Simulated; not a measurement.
Results of a calculation; reference values are marked as such.
Sg0.1+, 105.9 electrons, occupied as [Hg] 5f14 6p(1/2: 2, 3/2: 3.9) 6d4 7s2 (fractional occupations, a model configuration).

Code: a radial shooting solver on a logarithmic mesh with Libxc functionals. Model: Dirac Kohn-Sham, LDA (Slater exchange, Perdew-Wang correlation), spin-unpolarised, spherical densities, finite nucleus; open shells fill j = l - 1/2 first; Fermi nuclear charge, rms radius 5.97 fm (estimated from 0.836 A^(1/3) + 0.57 fm).

Energy parts (eV):
| part | energy |
|---|---|
| total | -1108212.34 |
| kinetic | 1494064.74 |
| electron-nucleus | -2988623.05 |
| Hartree | 402922.23 |
| exchange-correlation | -16576.26 |

Orbitals (lengths in bohr, moments of r in powers of bohr; <r^-3> diverges for s and p1/2; r(max) is where P^2 peaks):
orbital  occ.  eigenvalue (eV)   <1/r>  <r^-3>    r(max)  small-component weight
1s1/2       2        -164999.4   162.4       -  0.006087                1.79e-01
2s1/2       2        -32649.90   42.67       -   0.03847                4.35e-02
2p1/2       2        -31728.56   42.96       -   0.02597                4.40e-02
2p3/2       4        -23766.38   26.91   59860   0.03694                3.45e-02
3s1/2       2        -8602.266   15.17       -    0.1099                1.52e-02
3p1/2       2        -8159.750   15.16       -    0.1005                1.53e-02
3p3/2       4        -6259.298   10.88   15830    0.1219                1.24e-02
3d3/2       4        -5561.870   10.78    2859   0.09253                1.24e-02
3d5/2       6        -5215.108   10.07    1995   0.09793                1.17e-02
4s1/2       2        -2371.032   6.493       -    0.2433                5.83e-03
4p1/2       2        -2159.163   6.404       -    0.2377                5.74e-03
4p3/2       4        -1629.763   4.939    4509    0.2776                4.66e-03
4d3/2       4        -1296.747   4.773   788.3    0.2637                4.44e-03
4d5/2       6        -1206.485   4.519   531.6    0.2743                4.20e-03
4f5/2       6        -767.6255   4.297   141.7    0.2260                3.85e-03
4f7/2       8        -741.7164   4.203   129.7    0.2306                3.76e-03
5s1/2       2        -574.9327   2.984       -    0.4887                2.13e-03
5p1/2       2        -483.4409   2.878       -    0.4954                2.02e-03
5p3/2       4        -338.2476   2.307    1227    0.5726                1.59e-03
5d3/2       4        -204.5258   2.094   188.7    0.5983                1.35e-03
5d5/2       6        -183.4402   1.988   124.3    0.6215                1.26e-03
6s1/2       2         -90.0770   1.267       -     1.001                5.54e-04
6p1/2       2         -60.4208   1.146       -     1.067                4.64e-04
6p3/2     3.9         -35.3364  0.8974   194.4     1.279                3.08e-04
5f5/2       6         -31.3430   1.541   21.19    0.6980                8.01e-04
5f7/2       8         -27.6364   1.496   18.85    0.7128                7.63e-04
7s1/2       2          -7.4403  0.4224       -     2.539                6.68e-05
6d3/2       4          -5.0686  0.5824   13.18     1.684                1.27e-04
6d5/2       0          -3.7043  0.5279   7.549     1.810                1.04e-04

The highest occupied level is 6d3/2 at -5.069 eV. The density falls to 0.001 e/bohr^3 at r = 4.74 bohr. Summed over all electrons, <r^2> = 83.08 bohr^2, which gives a Langevin (diamagnetic) susceptibility term of -65.8 x 10^-6 cm^3/mol.

Run time: the run behind this took 0.21 s on one thread (processor not recorded).
